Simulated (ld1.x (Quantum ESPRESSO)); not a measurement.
**Pseudopotential generation for titanium: RRKJ, PBE, scalar-relativistic.**

titanium, norm-conserving RRKJ (Kleinman–Bylander form), made with ld1.x (Quantum ESPRESSO) 7.5 (PBE, scalar-relativistic). Core [Ar], reference 3d2 4s2 4p0. Waves: 4s (bound): rc 2.35 bohr; 4p (bound, empty): rc 3.30 bohr; 3d (bound): rc 2.45 bohr. Local part: all-electron potential smoothed inside 2.50 bohr (lloc = -1). Core correction: Bessel-smoothed model core, default radius (core density twice the valence density).

All-electron outer shells of the reference configuration (PBE, scalar-relativistic, ld1.x):

```tsv
shell	level (eV)	outermost node (bohr)	outermost maximum (bohr)
3s	-62.63	0.40	0.87
3p	-38.86	0.37	0.90
4s	-4.47	1.24	2.92
3d	-4.26	–	0.98
4p	-1.47	1.39	3.80
```

(1) Does this generation succeed?

Answers

(1) No. ld1.x (Quantum ESPRESSO) 7.5 stopped with "compute_chi: n is too large": the Bessel-function wave could not be built (negative determinant in compute_phi), and the routine for χ then failed on it.

Time and hardware: the calculation behind this lasted 0.07 s of wall time on one thread (processor not recorded).
